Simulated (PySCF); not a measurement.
# Frontier orbitals and the lowest excitations

Compound: C₅H₇FNO (charge +1).
Structure used (PBE0-D3(BJ)/def2-SVP), in Å, numbered top down from 1:
```xyz
15
C5H7FNO angstrom
C      0.3087    1.8213    0.0540
C      0.6324    0.3799   -0.0173
C      1.8193   -0.2743   -0.1002
F      3.0298    0.1324   -0.1402
O      1.6193   -1.6071   -0.1466
C      0.3264   -1.8067   -0.0888
N     -0.3068   -0.6589   -0.0111
C     -1.7491   -0.4774    0.0688
H     -0.1783    2.0792    1.0069
H      1.2356    2.4043   -0.0206
H     -0.3505    2.1278   -0.7721
H     -0.0885   -2.8138   -0.1078
H     -2.2378   -1.4575    0.0243
H     -2.0016    0.0180    1.0156
H     -2.0848    0.1393   -0.7750
```

Method: TDDFT PBE0/def2-SVPD, vertical, gas phase, core orbitals frozen in the response in PySCF 2.14.0, density-fitted response routines.

Frontier orbitals with the atoms that hold most of them (Löwdin shares over 4%, at most four atoms; ? is withheld):

| orbital | ε (eV) | atoms |
| --- | --- | --- |
| LUMO+2 | -3.71 | C8 16%, C6 13%, C2 13%, C3 12% |
| LUMO+1 | -4.30 | C2 30%, C3 30%, F4 9%, N7 8% |
| LUMO | -6.25 | ? |
| HOMO | ? | C2 24%, C3 23%, C6 16%, F4 12% |
| HOMO-1 | -15.02 | ? |
| HOMO-2 | -15.83 | C1 40%, H10 20%, C2 8%, H11 8% |
| HOMO-3 | -16.64 | C1 38%, H11 14%, H9 13%, C2 12% |

Q: Give the leading atoms of the HOMO-1.

A: N7 (bonded to 3 C) 30%; O5 (bonded to 2 C) 17%; C8 (bonded to N and 3 H) 16%; H14 (bonded to C) 7%.

Q: Which atoms hold the LUMO, and with what shares?

A: C6 (bonded to N, O and H) 36%; N7 (bonded to 3 C) 24%; O5 (bonded to 2 C) 19%; H12 (bonded to C) 6%.

Q: What is the HOMO energy, and the HOMO–LUMO gap?

A: ε(HOMO) = -12.52 eV; the gap is 6.27 eV (0.2303 hartree).

Q: The HOMO–LUMO gap is 6.27 eV. Where does the response calculation put the lowest singlet, and from which orbitals?

A: S1 is at 5.54 eV (f = 0.131), 0.73 eV below the gap, made of HOMO→LUMO (98%). 

Q: One configuration dominates each of S1 and S5. Which, and how do the shares of the two leading atoms of either orbital change from the occupied to the empty one?

A: 
- S1 (5.54 eV, f 0.131), HOMO→LUMO (98%): C2 24% → at most 6%, C3 23% → at most 6%, C6 16% → 36%, N7 at most 12% → 24%
- S5 (8.31 eV, f 0.017), HOMO-2→LUMO (78%): C1 40% → at most 6%, H10 20% → at most 6%, C6 at most 9% → 36%, N7 at most 9% → 24%

Löwdin shares depend on the basis, the more so with diffuse functions.

The run took about 90 s of CPU time (one thread, shared machine).
